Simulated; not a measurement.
Values are calculated unless marked as measured or tabulated.
Species: Rf VIII. Configuration: [Rn] 5f11.

Code: a radial shooting solver on a logarithmic mesh with Libxc functionals. Model: scalar-relativistic Kohn-Sham, exchange-only PBE, spin-polarised, spherical densities, finite nucleus; open shells are filled with parallel spins first (spin-orbit coupling, left out, can overturn this in heavy ions); Fermi nuclear charge, rms radius 5.95 fm (estimated from 0.836 A^(1/3) + 0.57 fm).

Energy parts (Ry):
part                    energy
total              -76884.5778
kinetic             96182.4754
electron-nucleus  -199199.1702
Hartree             27296.3114
exchange            -1164.1943

Orbitals (lengths in bohr, moments of r in powers of bohr; <r^-3> diverges for s and p1/2):
\begin{tabular}{lrrrr}
orbital & occ. & eigenvalue (Ry) & <r^-3> & <1/r> \\ \hline
1s down & 1 & -11594.46 & - & 156.3 \\
1s up & 1 & -11594.46 & - & 156.3 \\
2s up & 1 & -2284.659 & - & 36.92 \\
2s down & 1 & -2284.657 & - & 36.92 \\
2p up & 3 & -1801.989 & 81660 & 28.35 \\
2p down & 3 & -1801.988 & 81660 & 28.35 \\
3s up & 1 & -604.4500 & - & 13.40 \\
3s down & 1 & -604.4050 & - & 13.40 \\
3p up & 3 & -474.0123 & 20810 & 11.05 \\
3p down & 3 & -473.9632 & 20810 & 11.05 \\
3d up & 5 & -381.8478 & 2028 & 10.07 \\
3d down & 5 & -381.8086 & 2028 & 10.07 \\
4s up & 1 & -170.3026 & - & 5.876 \\
4s down & 1 & -170.2737 & - & 5.875 \\
4p up & 3 & -127.9222 & 5833 & 4.964 \\
4p down & 3 & -127.8984 & 5832 & 4.964 \\
4d up & 5 & -92.79645 & 530.1 & 4.467 \\
4d down & 5 & -92.76921 & 530.0 & 4.467 \\
4f up & 7 & -58.22556 & 123.4 & 4.125 \\
4f down & 7 & -58.18192 & 123.4 & 4.125 \\
5s up & 1 & -46.17593 & - & 2.747 \\
5s down & 1 & -46.04259 & - & 2.751 \\
5p up & 3 & -32.37318 & 1569 & 2.310 \\
5p down & 3 & -32.20734 & 1574 & 2.314 \\
5d up & 5 & -20.01840 & 122.9 & 1.961 \\
5d down & 5 & -19.83576 & 123.2 & 1.963 \\
6s up & 1 & -12.60974 & - & 1.231 \\
6s down & 1 & -12.47182 & - & 1.225 \\
6p up & 3 & -8.94515 & 311.5 & 0.9893 \\
6p down & 3 & -8.85057 & 305.4 & 0.9820 \\
5f up & 7 & -8.55943 & 18.70 & 1.503 \\
5f down & 4 & -8.38385 & 18.61 & 1.498 \\
6d up & 0 & -5.73365 & 18.36 & 0.7509 \\
6d down & 0 & -5.68321 & 17.90 & 0.7441 \\
7s up & 0 & -5.21105 & - & 0.5876 \\
7s down & 0 & -5.18292 & - & 0.5852 \\
7p up & 0 & -4.11936 & 87.21 & 0.4966 \\
7p down & 0 & -4.09884 & 86.42 & 0.4946 \\
6f up & 0 & -3.29729 & 2.141 & 0.5018 \\
6f down & 0 & -3.27962 & 2.131 & 0.4990 \\
\end{tabular}

The highest occupied level is 5f down at -114.07 eV. The spin density at the nucleus is -17.37 e/bohr^3 (1s 0.04, 2s -4.24, 3s -29.74, 4s 27.09, 5s -85.28, 6s 74.77). The electron density at the nucleus is 1.951e+07 e/bohr^3 (large components only). For comparison, the ionisation energy in NIST's Atomic Spectra Database is 119 eV (theoretical). In exact Kohn-Sham theory the highest level is minus the ionisation energy, but local and semilocal functionals leave it too shallow, through self-interaction and a potential that decays too fast; potentials with the right tail come closer. Summed over all electrons, <r^2> = 35.61 bohr^2, which gives a Langevin (diamagnetic) susceptibility term of -28.2 x 10^-6 cm^3/mol. Spin moment in Bohr magnetons: 3.

Cost: the calculation behind this needed 0.47 s (wall time) on one thread (processor not recorded).
